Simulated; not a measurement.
**Nudged elastic band run: BH8N3**

Input file:

```yaml
crystal:
  periodic: [false, false, false]
  atoms:
    - { symbol: B, position_ang: [0.018155, -0.366176, -0.019494] }
    - { symbol: "N", position_ang: [-0.097465, 0.100402, 1.338527] }
    - { symbol: H, position_ang: [-0.900724, -0.166738, 1.887341] }
    - { symbol: H, position_ang: [0.730315, 0.154912, 1.912438] }
    - { symbol: "N", position_ang: [1.291967, -0.339948, -0.670779] }
    - { symbol: H, position_ang: [1.378027, -0.466616, -1.666428] }
    - { symbol: H, position_ang: [2.062762, 0.180208, -0.283896] }
    - { symbol: "N", position_ang: [-1.134017, -0.87149, -0.699368] }
    - { symbol: H, position_ang: [-2.059044, -0.762085, -0.316953] }
    - { symbol: H, position_ang: [-1.144805, -1.002588, -1.698065] }
    - { symbol: H, position_ang: [-0.505427, 3.364518, 1.608193] }
    - { symbol: H, position_ang: [-0.430144, 2.629402, 1.488886] }
basis:
  gaussian: { orbitals: "6-31G*" }
hamiltonian:
  xc: pbe0
  dispersion: d4
neb:
  order_check: false
  images: 5
  f_tol: 0.03
  max_iterations: 60
  final_atoms:
    - { symbol: B, position_ang: [-0.18628747, 0.61850756, -1.1762848] }
    - { symbol: "N", position_ang: [0.18578512, -0.12569399, 2.19567774] }
    - { symbol: H, position_ang: [-0.60178719, 0.23870836, 1.66173122] }
    - { symbol: H, position_ang: [-0.20254103, -0.62721275, 2.99085524] }
    - { symbol: "N", position_ang: [1.09743109, 0.54731823, -0.60289621] }
    - { symbol: H, position_ang: [1.28196382, 0.00106993, 0.23107161] }
    - { symbol: H, position_ang: [1.85133222, 1.14381702, -0.89822549] }
    - { symbol: "N", position_ang: [-1.26035924, -0.18623948, -0.69670517] }
    - { symbol: H, position_ang: [-1.0857609, -1.00233298, -0.12809663] }
    - { symbol: H, position_ang: [-2.12869276, -0.23692977, -1.20375706] }
    - { symbol: H, position_ang: [-0.40004611, 1.39348999, -2.07165946] }
    - { symbol: H, position_ang: [0.65856243, 0.6892989, 2.57869101] }
  initial_path:
    images:
      - { positions_ang: [[0.018155, -0.366176, -0.019494], [-0.097465, 0.100402, 1.338527], [-0.900724, -0.166738, 1.887341], [0.730315, 0.154912, 1.912438], [1.291967, -0.339948, -0.670779], [1.378027, -0.466616, -1.666428], [2.062762, 0.180208, -0.283896], [-1.134017, -0.87149, -0.699368], [-2.059044, -0.762085, -0.316953], [-1.144805, -1.002588, -1.698065], [-0.505427, 3.364518, 1.608193], [-0.430144, 2.629402, 1.488886]] }
      - { positions_ang: [[0.01575767, -0.25584712, -2.25e-06], [-0.07657591, 0.16093414, 1.52960445], [-0.90618035, -0.08533025, 2.07907483], [0.76086596, 0.32443099, 2.07688843], [1.31834507, -0.26841904, -0.6801117], [1.54099174, -0.66387388, -1.37231775], [1.97700141, 0.36880624, -0.56192657], [-1.1932927, -0.64891869, -0.71659636], [-2.02664792, -0.8452046, -0.38800534], [-1.28537059, -0.50552569, -1.63613615], [-0.49293764, 2.6953479, 1.16150026], [-0.42235674, 2.177401, 1.38843016]] }
      - { positions_ang: [[0.01336033, -0.14551825, 0.01948949], [-0.05568683, 0.22146627, 1.7206819], [-0.9116367, -0.0039225, 2.27080866], [0.79141692, 0.49394998, 2.24133885], [1.34472314, -0.19689008, -0.68944441], [1.70395648, -0.86113176, -1.07820749], [1.89124082, 0.55740448, -0.83995715], [-1.25256839, -0.42634738, -0.73382472], [-1.99425183, -0.92832419, -0.45905769], [-1.42593618, -0.00846338, -1.5742073], [-0.48044829, 2.02617781, 0.71480752], [-0.41456947, 1.72539999, 1.28797433]] }
      - { positions_ang: [[0.010963, -0.03518937, 0.03898124], [-0.03479774, 0.28199841, 1.91175935], [-0.91709305, 0.07748525, 2.46254248], [0.82196788, 0.66346897, 2.40578928], [1.37110121, -0.12536112, -0.69877711], [1.86692121, -1.05838963, -0.78409724], [1.80548022, 0.74600273, -1.11798772], [-1.31184409, -0.20377607, -0.75105308], [-1.96185575, -1.01144379, -0.53011003], [-1.56650176, 0.48859893, -1.51227845], [-0.46795893, 1.35700771, 0.26811478], [-0.40678221, 1.27339899, 1.18751849]] }
      - { positions_ang: [[-0.05478716, 0.18270961, -0.36610744], [0.03872988, 0.14610094, 2.00639882], [-0.81199109, 0.13122628, 2.1956054], [0.48046491, 0.23324173, 2.60081127], [1.27987784, 0.09886533, -0.66681681], [1.67193542, -0.70523645, -0.44570762], [1.82076422, 0.87860749, -1.04473364], [-1.29468247, -0.19793054, -0.73293711], [-1.66982413, -1.00840685, -0.39610556], [-1.75389876, 0.24675603, -1.40943799], [-0.44532133, 1.36916847, -0.51180997], [-0.05166733, 1.07869896, 1.65124267]] }
      - { positions_ang: [[-0.12053731, 0.40060858, -0.77119612], [0.1122575, 0.01020348, 2.10103828], [-0.70688914, 0.18496732, 1.92866831], [0.13896194, -0.19698551, 2.79583325], [1.18865447, 0.32309178, -0.63485651], [1.47694962, -0.35208326, -0.107318], [1.83604822, 1.01121226, -0.97147957], [-1.27752085, -0.19208501, -0.71482114], [-1.37779252, -1.00536992, -0.2621011], [-1.94129576, 0.00491313, -1.30659752], [-0.42268372, 1.38132923, -1.29173471], [0.30344755, 0.88399893, 2.11496684]] }
      - { positions_ang: [[-0.18628747, 0.61850756, -1.1762848], [0.18578512, -0.12569399, 2.19567774], [-0.60178719, 0.23870836, 1.66173122], [-0.20254103, -0.62721275, 2.99085524], [1.09743109, 0.54731823, -0.60289621], [1.28196382, 0.00106993, 0.23107161], [1.85133222, 1.14381702, -0.89822549], [-1.26035924, -0.18623948, -0.69670517], [-1.0857609, -1.00233298, -0.12809663], [-2.12869276, -0.23692977, -1.20375706], [-0.40004611, 1.39348999, -2.07165946], [0.65856243, 0.6892989, 2.57869101]] }
```

Run as:

```bash
$ dft run input.yaml --threads 1 --pin off --max-ram 2048MiB --backend cpu --events-out ev --progress --plain --runs-dir out
```

Output, in part (warnings, iteration lines):

```
NEB end point (image 0): max|allowed force component| = 2.066e-2 eV/Å (the criterion of neb.relax_end_points is 1.000e-2)
NEB end point (image 6): max|allowed force component| = 1.436e-2 eV/Å (the criterion of neb.relax_end_points is 1.000e-2)
NEB iter   1: max|band force component| = 3.365e1 eV/Å  barrier→ = 7.9819 eV  barrier← = 7.7579 eV  Δτ_max = 0.2000 Å  (172 SCF iters)
NEB iter   2: max|band force component| = 3.735e0 eV/Å  barrier→ = 3.6897 eV  barrier← = 3.4657 eV  Δτ_max = 0.2000 Å  (140 SCF iters)
NEB iter   3: max|band force component| = 2.037e0 eV/Å  barrier→ = 2.7395 eV  barrier← = 2.5155 eV  Δτ_max = 0.2000 Å  (134 SCF iters)
NEB iter   4: max|band force component| = 2.157e0 eV/Å  barrier→ = 2.1511 eV  barrier← = 1.9272 eV  Δτ_max = 0.1008 Å  (132 SCF iters)
NEB iter   5: max|band force component| = 1.481e0 eV/Å  barrier→ = 1.6779 eV  barrier← = 1.4540 eV  Δτ_max = 0.1999 Å  (127 SCF iters)
NEB iter   6: max|band force component| = 2.949e0 eV/Å  barrier→ = 1.3092 eV  barrier← = 1.0852 eV  Δτ_max = 0.0999 Å  (127 SCF iters)
NEB iter   7: max|band force component| = 1.193e0 eV/Å  barrier→ = 1.0808 eV  barrier← = 0.8568 eV  Δτ_max = 0.2000 Å  (129 SCF iters)
NEB iter   8: max|band force component| = 8.399e-1 eV/Å  barrier→ = 1.0561 eV  barrier← = 0.8321 eV  Δτ_max = 0.1974 Å  (133 SCF iters)
NEB iter   9: max|band force component| = 7.660e-1 eV/Å  barrier→ = 1.2312 eV  barrier← = 1.0072 eV  Δτ_max = 0.2000 Å  (129 SCF iters)
NEB iter  10: max|band force component| = 5.119e-1 eV/Å  barrier→ = 1.3177 eV  barrier← = 1.0937 eV  Δτ_max = 0.1663 Å  (126 SCF iters)
NEB iter  11: max|band force component| = 6.223e-1 eV/Å  barrier→ = 1.1233 eV  barrier← = 0.8993 eV  Δτ_max = 0.0824 Å  (128 SCF iters)
NEB iter  12: max|band force component| = 6.897e-1 eV/Å  barrier→ = 1.0567 eV  barrier← = 0.8327 eV  CI = image 2  Δτ_max = 0.0839 Å  (128 SCF iters)
NEB iter  13: max|band force component| = 6.932e-1 eV/Å  barrier→ = 1.0019 eV  barrier← = 0.7780 eV  CI = image 2  Δτ_max = 0.1669 Å  (123 SCF iters)
NEB iter  14: max|band force component| = 6.616e-1 eV/Å  barrier→ = 0.8553 eV  barrier← = 0.6313 eV  CI = image 2  Δτ_max = 0.1663 Å  (127 SCF iters)
NEB iter  15: max|band force component| = 5.751e-1 eV/Å  barrier→ = 0.7713 eV  barrier← = 0.5473 eV  CI = image 2  Δτ_max = 0.1982 Å  (126 SCF iters)
NEB iter  16: max|band force component| = 8.897e-1 eV/Å  barrier→ = 0.8165 eV  barrier← = 0.5925 eV  CI = image 3  Δτ_max = 0.2000 Å  (130 SCF iters)
NEB iter  17: max|band force component| = 2.403e0 eV/Å  barrier→ = 1.1460 eV  barrier← = 0.9221 eV  CI = image 3  Δτ_max = 0.1003 Å  (128 SCF iters)
NEB iter  18: max|band force component| = 2.284e0 eV/Å  barrier→ = 1.1875 eV  barrier← = 0.9636 eV  CI = image 3  Δτ_max = 0.1980 Å  (123 SCF iters)
NEB iter  19: max|band force component| = 2.105e0 eV/Å  barrier→ = 1.3246 eV  barrier← = 1.1006 eV  CI = image 3  Δτ_max = 0.1980 Å  (125 SCF iters)
NEB iter  20: max|band force component| = 2.147e0 eV/Å  barrier→ = 1.4467 eV  barrier← = 1.2227 eV  CI = image 3  Δτ_max = 0.1977 Å  (129 SCF iters)
NEB iter  21: max|band force component| = 2.184e0 eV/Å  barrier→ = 1.5606 eV  barrier← = 1.3367 eV  CI = image 3  Δτ_max = 0.1976 Å  (124 SCF iters)
NEB iter  22: max|band force component| = 2.156e0 eV/Å  barrier→ = 1.5849 eV  barrier← = 1.3610 eV  CI = image 3  Δτ_max = 0.2000 Å  (129 SCF iters)
NEB iter  23: max|band force component| = 2.023e0 eV/Å  barrier→ = 1.5072 eV  barrier← = 1.2832 eV  CI = image 3  Δτ_max = 0.1982 Å  (129 SCF iters)
NEB iter  24: max|band force component| = 2.023e0 eV/Å  barrier→ = 1.4509 eV  barrier← = 1.2270 eV  CI = image 3  Δτ_max = 0.2000 Å  (127 SCF iters)
NEB iter  25: max|band force component| = 1.883e0 eV/Å  barrier→ = 1.3365 eV  barrier← = 1.1125 eV  CI = image 3  Δτ_max = 0.2000 Å  (124 SCF iters)
NEB iter  26: max|band force component| = 1.480e0 eV/Å  barrier→ = 1.1786 eV  barrier← = 0.9546 eV  CI = image 3  Δτ_max = 0.1988 Å  (128 SCF iters)
NEB iter  27: max|band force component| = 1.469e0 eV/Å  barrier→ = 1.1635 eV  barrier← = 0.9395 eV  CI = image 2  Δτ_max = 0.1992 Å  (128 SCF iters)
NEB iter  28: max|band force component| = 1.188e0 eV/Å  barrier→ = 1.1992 eV  barrier← = 0.9752 eV  CI = image 2  Δτ_max = 0.1979 Å  (129 SCF iters)
NEB iter  29: max|band force component| = 1.477e0 eV/Å  barrier→ = 0.9784 eV  barrier← = 0.7544 eV  CI = image 2  Δτ_max = 0.1964 Å  (127 SCF iters)
NEB iter  30: max|band force component| = 1.596e0 eV/Å  barrier→ = 0.8814 eV  barrier← = 0.6574 eV  CI = image 3  Δτ_max = 0.1958 Å  (125 SCF iters)
NEB iter  31: max|band force component| = 1.411e0 eV/Å  barrier→ = 1.0442 eV  barrier← = 0.8203 eV  CI = image 3  Δτ_max = 0.2000 Å  (127 SCF iters)
NEB iter  32: max|band force component| = 2.026e0 eV/Å  barrier→ = 1.1604 eV  barrier← = 0.9364 eV  CI = image 3  Δτ_max = 0.1962 Å  (127 SCF iters)
NEB iter  33: max|band force component| = 2.201e0 eV/Å  barrier→ = 1.0748 eV  barrier← = 0.8509 eV  CI = image 3  Δτ_max = 0.1973 Å  (130 SCF iters)
NEB iter  34: max|band force component| = 2.658e0 eV/Å  barrier→ = 1.2082 eV  barrier← = 0.9842 eV  CI = image 3  Δτ_max = 0.1943 Å  (124 SCF iters)
NEB iter  35: max|band force component| = 2.832e0 eV/Å  barrier→ = 1.2933 eV  barrier← = 1.0694 eV  CI = image 3  Δτ_max = 0.1946 Å  (130 SCF iters)
NEB iter  36: max|band force component| = 2.800e0 eV/Å  barrier→ = 1.2081 eV  barrier← = 0.9841 eV  CI = image 2  Δτ_max = 0.2000 Å  (128 SCF iters)
NEB iter  37: max|band force component| = 1.121e0 eV/Å  barrier→ = 1.1851 eV  barrier← = 0.9611 eV  CI = image 2  Δτ_max = 0.1998 Å  (127 SCF iters)
NEB iter  38: max|band force component| = 1.488e0 eV/Å  barrier→ = 1.2629 eV  barrier← = 1.0389 eV  CI = image 2  Δτ_max = 0.1986 Å  (120 SCF iters)
NEB iter  39: max|band force component| = 1.679e0 eV/Å  barrier→ = 1.2242 eV  barrier← = 1.0003 eV  CI = image 2  Δτ_max = 0.1999 Å  (127 SCF iters)
NEB iter  40: max|band force component| = 2.165e0 eV/Å  barrier→ = 1.2190 eV  barrier← = 0.9950 eV  CI = image 2  Δτ_max = 0.1985 Å  (123 SCF iters)
NEB iter  41: max|band force component| = 2.380e0 eV/Å  barrier→ = 1.2184 eV  barrier← = 0.9944 eV  CI = image 2  Δτ_max = 0.1986 Å  (118 SCF iters)
NEB iter  42: max|band force component| = 2.489e0 eV/Å  barrier→ = 1.1795 eV  barrier← = 0.9555 eV  CI = image 2  Δτ_max = 0.1987 Å  (112 SCF iters)
NEB iter  43: max|band force component| = 2.590e0 eV/Å  barrier→ = 1.1310 eV  barrier← = 0.9071 eV  CI = image 2  Δτ_max = 0.1989 Å  (123 SCF iters)
NEB iter  44: max|band force component| = 2.603e0 eV/Å  barrier→ = 1.0405 eV  barrier← = 0.8166 eV  CI = image 2  Δτ_max = 0.1991 Å  (124 SCF iters)
NEB iter  45: max|band force component| = 2.534e0 eV/Å  barrier→ = 0.9709 eV  barrier← = 0.7469 eV  CI = image 2  Δτ_max = 0.2000 Å  (129 SCF iters)
NEB iter  46: max|band force component| = 1.781e0 eV/Å  barrier→ = 0.7316 eV  barrier← = 0.5076 eV  CI = image 2  Δτ_max = 0.2000 Å  (123 SCF iters)
NEB iter  47: max|band force component| = 1.889e0 eV/Å  barrier→ = 0.9532 eV  barrier← = 0.7292 eV  CI = image 2  Δτ_max = 0.1981 Å  (124 SCF iters)
NEB iter  48: max|band force component| = 2.178e0 eV/Å  barrier→ = 0.7818 eV  barrier← = 0.5578 eV  CI = image 2  Δτ_max = 0.1982 Å  (126 SCF iters)
NEB iter  49: max|band force component| = 2.195e0 eV/Å  barrier→ = 0.8017 eV  barrier← = 0.5777 eV  CI = image 2  Δτ_max = 0.1984 Å  (120 SCF iters)
NEB iter  50: max|band force component| = 2.226e0 eV/Å  barrier→ = 0.8798 eV  barrier← = 0.6558 eV  CI = image 3  Δτ_max = 0.1959 Å  (123 SCF iters)
NEB iter  51: max|band force component| = 1.052e0 eV/Å  barrier→ = 0.7405 eV  barrier← = 0.5165 eV  CI = image 3  Δτ_max = 0.1950 Å  (122 SCF iters)
NEB iter  52: max|band force component| = 6.311e-1 eV/Å  barrier→ = 0.6478 eV  barrier← = 0.4239 eV  CI = image 3  Δτ_max = 0.1985 Å  (123 SCF iters)
NEB iter  53: max|band force component| = 8.833e-1 eV/Å  barrier→ = 0.6655 eV  barrier← = 0.4415 eV  CI = image 3  Δτ_max = 0.0998 Å  (125 SCF iters)
NEB iter  54: max|band force component| = 7.720e-1 eV/Å  barrier→ = 0.6989 eV  barrier← = 0.4749 eV  CI = image 3  Δτ_max = 0.0501 Å  (119 SCF iters)
NEB iter  55: max|band force component| = 8.204e-1 eV/Å  barrier→ = 0.7123 eV  barrier← = 0.4883 eV  CI = image 3  Δτ_max = 0.1001 Å  (113 SCF iters)
NEB iter  56: max|band force component| = 1.003e0 eV/Å  barrier→ = 0.7432 eV  barrier← = 0.5192 eV  CI = image 3  Δτ_max = 0.1976 Å  (122 SCF iters)
NEB iter  57: max|band force component| = 1.416e0 eV/Å  barrier→ = 0.8153 eV  barrier← = 0.5913 eV  CI = image 3  Δτ_max = 0.1987 Å  (123 SCF iters)
NEB iter  58: max|band force component| = 1.236e0 eV/Å  barrier→ = 0.7865 eV  barrier← = 0.5625 eV  CI = image 3  Δτ_max = 0.1958 Å  (120 SCF iters)
NEB iter  59: max|band force component| = 1.592e0 eV/Å  barrier→ = 0.8325 eV  barrier← = 0.6085 eV  CI = image 3  Δτ_max = 0.1991 Å  (124 SCF iters)
NEB iter  60: max|band force component| = 1.356e0 eV/Å  barrier→ = 0.8331 eV  barrier← = 0.6091 eV  CI = image 3  Δτ_max = 0.1697 Å  (126 SCF iters)
Error: NEB band did not converge after 60 iterations: max|band force component| = 1.36e0 eV/Å (threshold 3.0e-2); raise `neb.max_iterations` in a new run, which can start from the last band evaluated (`neb.initial_path`, with `crystal.atoms` and `neb.final_atoms` set to its first and last images), …
```

It did not converge within its limit. The band didn't meet its force threshold, so its energies are provisional: the largest band force was still 1.36 eV/Å, and over the last iterations the top moved between 0.79 and 0.83 eV. Neighbouring images lie up to 2.6 Å apart, so the band is torn or far too coarse. The orbitals stay closed-shell, which can raise the energy where a bond breaks towards radicals; this wasn't checked here.

Final band (atoms are numbered from 1 in the order of the input):

```json
{"image": "0", "path coordinate (Å)": "0.00", "energy (kcal/mol)": "0.0", "B1–N2 (Å)": "1.44", "H11–H12 (Å)": "0.75", "B1–H11 (Å)": "4.10"}
{"image": "1", "path coordinate (Å)": "2.34", "energy (kcal/mol)": "5.3", "B1–N2 (Å)": "1.43", "H11–H12 (Å)": "0.74", "B1–H11 (Å)": "2.91"}
{"image": "2", "path coordinate (Å)": "4.69", "energy (kcal/mol)": "14.1", "B1–N2 (Å)": "1.43", "H11–H12 (Å)": "0.76", "B1–H11 (Å)": "2.43"}
{"image": "3", "path coordinate (Å)": "7.03", "energy (kcal/mol)": "19.2", "B1–N2 (Å)": "1.67", "H11–H12 (Å)": "2.64", "B1–H11 (Å)": "1.22"}
{"image": "4", "path coordinate (Å)": "9.59", "energy (kcal/mol)": "14.5", "B1–N2 (Å)": "1.73", "H11–H12 (Å)": "2.50", "B1–H11 (Å)": "1.23"}
{"image": "5", "path coordinate (Å)": "12.14", "energy (kcal/mol)": "9.1", "B1–N2 (Å)": "3.20", "H11–H12 (Å)": "2.90", "B1–H11 (Å)": "1.20"}
{"image": "6", "path coordinate (Å)": "14.70", "energy (kcal/mol)": "5.2", "B1–N2 (Å)": "3.47", "H11–H12 (Å)": "4.82", "B1–H11 (Å)": "1.20"}
```

The run took 9.8 min on 1 thread of Intel(R) Xeon(R) Platinum 8559C (Emerald Rapids), on a shared host, peak memory 0.17 GiB.
